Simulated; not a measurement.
`BCB(C)O` + H₂ → `CBO` + `BC`  (hydrogenolysis of a B–C bond)

Computed with an electronic-structure code on PBE0-D4/def2-TZVP structures; ΔE is electronic, products minus reactants. CBS: MP2 limit from def2 TZ/QZ plus the TZ coupled-cluster correction, frozen cores. This one scheme is used for every species. DFT in def2-TZVPP. B3LYP here is the variant with VWN-RPA as its local correlation; programs differ in this. HSE06 is defined as in plane-wave codes. Each species was taken in one conformer, which may not be the lowest.

Question: Is it downhill or uphill in electronic energy at CCSD(T)/CBS, and by how much? (An estimate is asked.)

Answer: Computed: Nearly level: ΔE = -0.02 eV.

Question: What do these levels give: BLYP-D4, B3LYP-D4, CAM-B3LYP-D4, ωB97M-V, BLYP, r2SCANh, HSE06, HF/def2-SVP, MP2/def2-TZVPP, SCS-MP2/def2-TZVPP, HF/def2-QZVPP, MP2/def2-QZVPP? (Best estimate.)

Answer: the program gave: BLYP-D4 -0.01, B3LYP-D4 -0.05, CAM-B3LYP-D4 -0.09, ωB97M-V -0.02, BLYP -0.17, r2SCANh -0.01, HSE06 -0.08, HF/def2-SVP -0.35, MP2/def2-TZVPP 0.02, SCS-MP2/def2-TZVPP -0.06, HF/def2-QZVPP -0.35, MP2/def2-QZVPP 0.03 eV.

Largest T1 diagnostic among the species: 0.012.

In def2-TZVPP, CCSD(T) changes the Hartree–Fock value by +0.33 eV (the triples alone add +0.06 eV) and MP2 changes it by +0.38 eV. From PBE to PBE0 (25 % exact exchange), in def2-TZVPP and without D4, ΔE moves by −0.04 eV. The D4 term adds +0.12 eV with B3LYP and +0.07 eV with PBE0; it sums over pairs of atoms, weighted by their polarisabilities, and B3LYP, whose exchange is more repulsive, gets the larger term.

Wall-clock times of runs on species here (2 to 13 atoms): PBE0-D4/def2-TZVPP single point (4 runs), 0.05 to 2.8 s each; B3LYP-D4/def2-TZVPP single point (4 runs), 0.1 to 4.6 s each; wB97M-V/def2-TZVPP single point (4 runs), 0.15 to 11 s each; PBE0-D4/def2-TZVP vibrational analysis (4 runs), 0.15 s to 2.8 min each. They ran on 2 to 4 threads of Arm Neoverse V1 (where recorded). Some hosts were shared with other jobs. The program was a development build.
